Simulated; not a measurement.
Complexes of V with 2 d electrons: PBE0-D4/def2-SVP single points on relaxed structures, gas phase. HOMO and LUMO are taken over both spins. Binding counts from free atoms in the multiplicity of their measured ground term, without zero-point energy. Singlets are spin-restricted. Levels of anions in sets without diffuse functions are rough. Names give formal oxidation states. A dash marks a value that wasn't run or was left out as unsound. The structures are stationary points that may keep the symmetry of their start. Remarks come from the PBE and PBE0 runs and from stability tests at other levels; not every state was tested. A HOMO above zero means that the electron is unbound at that level and held by the basis, or that self-interaction error raises the level; the energy of removing that electron tells which.

```
                             species  atoms    state            geometry  HOMO (eV)  LUMO (eV)  gap (eV)  binding per atom (eV)  point group (within 0.1 Å)                         remarks
    cis-[V(NH3)2(ox)2]- (C4H6N2O8V⁻)     21  triplet     PBE-D4/def2-SVP      -2.52       1.49      4.02                      –                           –  HOMO above zero at PBE or PBE0
       fac-VBr3(THF)3 (C12H24Br3O3V)     43  triplet     PBE-D4/def2-SVP      -6.29      -2.68      3.61                   4.24                           –                               –
             mer-VF3(H2O)3 (VO3F3H6)     13  triplet  r2SCAN-D4/def2-SVP      -6.17      -1.26      4.92                   3.79                           –                               –
trans-[VBr2(acac)2]- (C10H14Br2O4V⁻)     31  triplet     PBE-D4/def2-SVP      -2.10       1.64      3.74                      –                           –  HOMO above zero at PBE or PBE0
        fac-V(H2O)3(CN)3 (C3H6N3O3V)     16  triplet     PBE-D4/def2-SVP      -8.28      -4.13      4.15                   4.35                         C3v                               –
         fac-V(acnac)3 (C15H24N3O3V)     46  triplet     PBE-D4/def2-SVP      -4.90      -1.15      3.75                   4.67                           –                               –
                 V(S2CMe)3 (C6H9S6V)     22  triplet     PBE-D4/def2-SVP      -6.54      -2.85      3.70                   4.21                          C3                               –
```

(1) Estimate the rows for trans-[VF2(H2O)4]+ (VO4F2H8⁺) (triplet, PBE-D4/def2-SVP geometry); fac-VBr3(py)3 (C15H15Br3N3V) (triplet, PBE-D4/def2-SVP geometry); cis-[VF2(H2O)4]+ (VO4F2H8⁺) (triplet, PBE0-D4/def2-SVP geometry).

(1) 
```
                      species  atoms    state          geometry  HOMO (eV)  LUMO (eV)  gap (eV)  binding per atom (eV)  point group (within 0.1 Å)
trans-[VF2(H2O)4]+ (VO4F2H8⁺)     15  triplet   PBE-D4/def2-SVP     -10.63      -6.47      4.16                      –                           –
 fac-VBr3(py)3 (C15H15Br3N3V)     37  triplet   PBE-D4/def2-SVP      -5.82      -2.38      3.45                   4.90                           –
  cis-[VF2(H2O)4]+ (VO4F2H8⁺)     15  triplet  PBE0-D4/def2-SVP     -10.82      -6.18      4.65                      –                           –
```

The gap (eV) runs from 3.45 (fac-VBr3(py)3) to 4.92 (mer-VF3(H2O)3).

Cost: 30 of the runs behind this (inputs of 13 to 46 atoms) needed 4 s to 9.9 min of wall time each (median 21 s), on 2 to 8 threads of various AMD EPYC, Arm Neoverse and Intel Xeon processors, plus one NVIDIA H100 GPU for 15 of the runs. Of these: PBE0-D4/def2-SVP single point (10 runs, 13 to 46 atoms), 4 to 38 s each on 2 to 8 threads, plus one NVIDIA H100 GPU for 5 of the runs; PBE0-D4/def2-SVP relaxation (15 atoms), 29 s on 4 threads; r2SCAN-D4/def2-SVP relaxation (13 atoms), 52 s on 4 threads; PBE-D4/def2-SVP relaxation (8 runs, 15 to 46 atoms), 14 s to 1.9 min each on 2 to 8 threads, plus one NVIDIA H100 GPU for 5 of the runs. Launch command of the longest: `dft run in.yaml --threads 8 --pin off --events-out ev --progress --plain --max-ram 19148MiB`. This isn't a like-for-like benchmark. The hosts and some GPUs were shared, so the times are rough. The program was a development build.
